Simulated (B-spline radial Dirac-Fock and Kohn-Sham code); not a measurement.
**Auger decay of the N7 hole in Es**

System: the free einsteinium atom, configuration [Rn] 5f9 6d2 7s2 (an excited configuration).

Calculated with a radial B-spline solver, using independent-particle radiative and Coulomb Auger rates from relativistic LDA hole-state orbitals, with Dirac-Fock energies. Kinetic energies are configuration averages from the vacuum level; the two-hole energies are estimated from single-hole states.

| transition | kinetic energy (eV) | width (meV) | share (%) |
| --- | --- | --- | --- |
| N7-O1O7 | 77.47 | 52.1 | 6.9 |
| N7-O3O4 | 99.76 | 63.9 | 8.4 |
| N7-O3O5 | 114.9 | 133 | 17.5 |
| N7-O2O7 | 159.3 | 46.4 | 6.1 |
| N7-O3O7 | 249.1 | 83.3 | 11.0 |
| N7-O4O7 | 371.3 | 72.7 | 9.6 |
| N7-O5O7 | 385.5 | 96.5 | 12.7 |
| N7-O7P3 | 506.5 | 12.0 | 1.6 |
| N7-O6O7 | 517.3 | 46.4 | 6.1 |
| N7-O7O7 | 519.4 | 48.4 | 6.4 |

The listed channels hold 86 % of the non-radiative rate. Summed by principal shells, of 0.757 eV in all: NOO 91.8 %, NOP 7.8 %, NOQ 0.3 %.
